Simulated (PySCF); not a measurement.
Compounds:

A. `InChI=1S/C4HF7O/c5-1(4(9,10)11)3(7,8)2(6)12/h1H/t1-/m0/s1`
B. acrylic acid (SMILES C=CC(=O)O)
C. vinyl formate (C=COC=O)

Spectrum 1. ¹H NMR (500 MHz, computed): δ 7.09 (m, 1H), 6.37 (m, 1H), 6.36 (m, 1H), 6.12 (br s, 1H). ¹³C{¹H} NMR (computed): δ 170.4 (C), 143.1 (CH2), 134.1 (CH).

Spectrum 2. ¹H NMR (500 MHz, computed): δ 8.03 (dd, J = 1.8, 1.1 Hz, 1H), 8.02 (ddd, J = 15.3, 7.7, 1.1 Hz, 1H), 5.27 (dd, J = 15.3, 2.6 Hz, 1H), 5.04 (ddd, J = 7.7, 2.6, 1.8 Hz, 1H). ¹³C{¹H} NMR (computed): δ 161.6 (CH), 147.9 (CH), 104.3 (CH2).

Spectrum 3. ¹H NMR (500 MHz, computed): δ 5.27 (m, 1H). ¹³C{¹H} NMR (computed): δ 162.3 (C), 129.5 (C), 119.3 (C), 94.3 (CH).

- J: B3LYP/pcJ-1
- GFN2-xTB structure
- NMR shieldings at PBE0/pcSseg-1/GIAO
- code: PySCF 2.14
- rapidly exchanging positions averaged, no relativistic terms, a single conformation, in vacuum

Scale: TMS for ¹H (σref 31.72) and ¹³C (σref 186.93) (reference shieldings calculated alike). Multiplet labels drop J under 1 Hz and among equivalent protons, and merge close values. Unscaled 3J(H,H) run several per cent high. Splittings of carbon signals by F and P are missing where no couplings were computed. Where no couplings were computed, multiplicities follow the n + 1 count of equivalent neighbours, and m marks all less simple cases (inequivalent or close neighbours, rings, F or P nearby). Acid and N–H amide carbonyl carbons lie up to 10 ppm further downfield in solution (hydrogen bonding). Shifts are as computed. Against solution values, carbons near 30 ppm lie about +3 ppm off and those near 130 ppm about +5 ppm. Of 1211 compounds with measured shifts, 218 miss one by over three times the rms of a fit or turn the order of signals round; such compounds aren't used in these exercises. OH and NH positions are gas-phase values without hydrogen bonding to other molecules.

**Question.** Match each spectrum to its structure.

**Answer.** 1–B, 2–C, 3–A.

- Spectrum 1 (B): 3 ¹³C signals; δC 170.4 is a carboxylic acid carbon; δC 143.1 is a β carbon of a C=C–C=O unit.
- Spectrum 2 (C): 3 ¹³C signals; δC 161.6 is an ester carbonyl carbon; δC 147.9 is an alkene carbon bearing oxygen.
- Spectrum 3 (A): 4 ¹³C signals; δC 129.5 is a CF3 carbon; δC 119.3 is a fully substituted sp3 carbon bonded to 2 F, α to a carbonyl.

Wall-clock times: PBE0/pcSseg-1 NMR shielding (3 runs, 9 to 13 atoms), 5.3 to 42 s each; B3LYP/pcJ-1 indirect spin-spin coupling (2 runs, 9 atoms), 20 s each. They ran on one thread (processor not recorded). The times give a sense of scale, and aren't a controlled comparison.
